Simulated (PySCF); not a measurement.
[Pb(ox)]2+ at several levels of theory

Computed with PySCF 2.14.0 (density fitting, no spin-orbit coupling) at the geometry relaxed with PBE0:

```xyz
7
[Pb(ox)]2+ (singlet)
Pb    0.0000    0.0000   -0.4495
O     1.7351    0.0000    1.1816
O    -1.7351    0.0000    1.1816
C     2.6413    0.0000    1.9559
C    -2.6413    0.0000    1.9559
O     3.5005    0.0000    2.6944
O    -3.5005    0.0000    2.6944
```

| level | basis | state | HOMO (eV) | gap (eV) | charge on Pb1 (e) | dipole about the centre of mass (D) | largest force component (eV/Å) |
| --- | --- | --- | --- | --- | --- | --- | --- |
| PBE0 | Pb def2-SVP with ECP60, O def2-SVP, C def2-SVP | singlet | -19.92 | 6.31 | 1.63 | 0.17 | 0.02 |
| CAM-B3LYP | the same | singlet | -21.31 | 8.58 | 1.61 | 0.23 | 0.19 |
| PBE0 | Pb def2-TZVP with ECP60, O def2-TZVP, C def2-TZVP | singlet | -19.91 | 6.26 | 1.67 | 0.21 | 0.26 |

Charges are Mulliken's, which hang on the basis. The relaxation used the grid (50, 194), these runs (75, 302) or, all-electron (x2c bases, spin-free X2C Hamiltonian), (99, 590).

(1) What does TPSS with Pb def2-SVP with ECP60, O def2-SVP, C def2-SVP give here?

On relaxing from the template, bonds within or between ligands changed, so the formula names the start rather than the bonding at the end.

## Answers

(1) state singlet, HOMO (eV) -18.36, gap (eV) 4.15, charge on Pb1 (e) 1.58, dipole about the centre of mass (D) 0.46, largest force component (eV/Å) 1.26. Time: 7.2 s on 2 threads of Arm Neoverse V2 (shared host), from an already converged density.
